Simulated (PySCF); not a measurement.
From one molecule to another.

First species: C₂H₇ClNPSi₂.
InChI=1S/C2H7ClNPSi2/c3-1-6-5-7-2-4/h5H,1,6-7H2

Second species: C3H8N (charge +1).
Z-matrix (Å and degrees, PBE0-D3(BJ)/def2-SVP geometry), rows numbered from 1:
```
C 
C   1  1.3343
C   2  1.4911  1  122.95
N   3  1.5138  2  110.48  1  -113.34
H   1  1.0950  2  121.96  3     0.36
H   1  1.0928  2  121.08  3  -178.29
H   2  1.0968  1  120.04  3   177.56
H   3  1.1005  2  112.68  1   128.34
H   3  1.0986  2  112.21  1     5.35
H   4  1.0287  3  112.47  2   179.60
H   4  1.0291  3  110.69  2    58.75
H   4  1.0288  3  111.33  2   -59.76
```

Levels: wB97X-D/def2-SVPD for HOMO energy, LUMO energy, HOMO–LUMO gap, static isotropic polarisability and electronic spatial extent ⟨r²⟩ about the centre of nuclear charge; TDDFT wB97X-D/def2-SVPD for lowest singlet excitation; PBE0-D3(BJ)/def2-SVP for rotational constant A and rotational constant C. Geometries: PBE0-D3(BJ)/def2-SVP. All species are isolated and taken at one optimised geometry, non-relativistic unless stated. Electronic properties by PySCF.

Dipoles, sizes and rotational constants follow the conformer. The torsions of the flexible species, by atom-mapped SMILES:
- `[N:1]#[C:2][SiH2:3][PH:4][SiH2:5][CH2:6][Cl:7]`: C2–Si3–P4–Si5 35°, Si3–P4–Si5–C6 56°, P4–Si5–C6–Cl7 174°
- `[CH2:1]=[CH:2][CH2:3][NH3+:4]`: C1–C2–C3–N4 -113°

Values for the first species:

- HOMO energy: -9.74 eV
- LUMO energy: 0.58 eV
- HOMO–LUMO gap: 10.32 eV
- Lowest singlet excitation: 5.99 eV
- Static isotropic polarisability: 122.1 au
- Electronic spatial extent ⟨r²⟩ about the centre of nuclear charge: 1995 bohr²
- Rotational constant A: 1.566 GHz
- Rotational constant C: 0.550 GHz

Question: Estimate the same properties for the second species, and the change in each.

Answer: 
```tsv
property	first	second	second less first
HOMO energy	-9.74 eV	-14.42 eV	-4.68 eV
LUMO energy	0.58 eV	-3.38 eV	-3.96 eV
HOMO–LUMO gap	10.32 eV	11.04 eV	+0.72 eV
lowest singlet excitation	5.99 eV	7.23 eV	+1.24 eV
static isotropic polarisability	122.1 au	43.3 au	-78.8 au
electronic spatial extent ⟨r²⟩ about the centre of nuclear charge	1995 bohr²	342 bohr²	-1653 bohr²
rotational constant A	1.566 GHz	21.404 GHz	+19.838 GHz
rotational constant C	0.550 GHz	4.070 GHz	+3.520 GHz
```

On the first: S1 lies 4.33 eV below the HOMO–LUMO gap; its leading configuration is HOMO→LUMO+1, weight 0.61. No computed singlet falls in the visible range (750 to 380 nm, 1.65 to 3.26 eV); S1 lies 2.73 eV above its blue end.

On the second: The polarisability is 6.42 Å³ as a volume (1 au = 0.148185 Å³), or 1.35 au for each of the 32 electrons. The 10 singlets span 7.23 to 9.99 eV, and their oscillator strengths add up to 0.63.

Wall-clock times with 12 to 14 atoms in the input: TDDFT wB97X-D/def2-SVPD (2 runs), 36 to 45 s each; PBE0-D3(BJ)/def2-SVP geometry optimisation (2 runs), 12 s to 3.2 min each. They ran on one thread of Arm Neoverse V1 (where recorded). The times give a sense of scale, and aren't a controlled comparison. Some hosts were shared with other jobs.
